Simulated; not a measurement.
Isolated molecules relaxed with PBE0-D4/def2-TZVP; ΔE leaves out vibrations. CCSD(T)/CBS is the MP2 limit (def2-TZVPP, def2-QZVPP) plus CCSD(T) − MP2 in def2-TZVPP, frozen cores. This one scheme is used for every species, atoms too. No spin–orbit coupling; open shells (•) take unrestricted orbitals. Spin–orbit coupling would lower the free atoms: a little for C; clearly for Ge. Bonds to Ge are less sure, by a few kJ/mol each and by 10 to 20 or more in all where they break to atoms, as the def2 sets lack core-valence functions. Scalar relativity is left out up to krypton.

Reaction (atomization): `C1[CH2][GeH2][CH2]1` → 3 C• + Ge• + 8 H•

```tsv
species	HF/def2-QZVPP energy (Eh)
`C1[CH2][GeH2][CH2]1`	-2193.68309
C•	-37.69363
Ge•	-2075.36298
H•	-0.49998
```

Problem. Work out ΔE.

Solution. ΔE = 8 × (-0.49998) + 3 × (-37.69363) + (-2075.36298) − (-2193.68309) = 1.23938 Eh = +3254.0 kJ/mol. CCSD(T)/CBS gives +4368.9 kJ/mol.

Largest T1 diagnostic among the species: 0.010.

From PBE to PBE0 (25 % exact exchange), in def2-TZVPP and without D4, ΔE moves by −35.3 kJ/mol: exact exchange takes away binding that semilocal exchange gives to molecules. In def2-TZVPP, CCSD(T) changes the Hartree–Fock value by +1031.0 kJ/mol (the triples alone add +54.4 kJ/mol) and MP2 changes it by +1057.0 kJ/mol; breaking electron pairs costs correlation energy, which Hartree–Fock lacks. The D4 term adds +37.3 kJ/mol with B3LYP and +19.3 kJ/mol with PBE0; it sums over pairs of atoms, weighted by their polarisabilities, and B3LYP, whose exchange is more repulsive, gets the larger term.

B3LYP here is the variant with VWN-RPA as its local correlation; programs differ in this.

For atomizations the MP2-based limit and the directly extrapolated one differ by several kJ/mol either way, and by 10 to 25 for some Ge, Se and Sn compounds, so smaller differences from it don't rank the levels.

Wall-clock times of runs on species here (12 atoms): PBE0-D4/def2-TZVPP single point, 3.6 s; PBE0-D4/def2-TZVP relaxation, 29 s; MP2/def2-QZVPP single point, 32 s; CCSD(T)/def2-TZVPP single point, 3.6 min. They ran on 4 threads of Arm Neoverse V1. The hosts were shared, and the program was a development build.
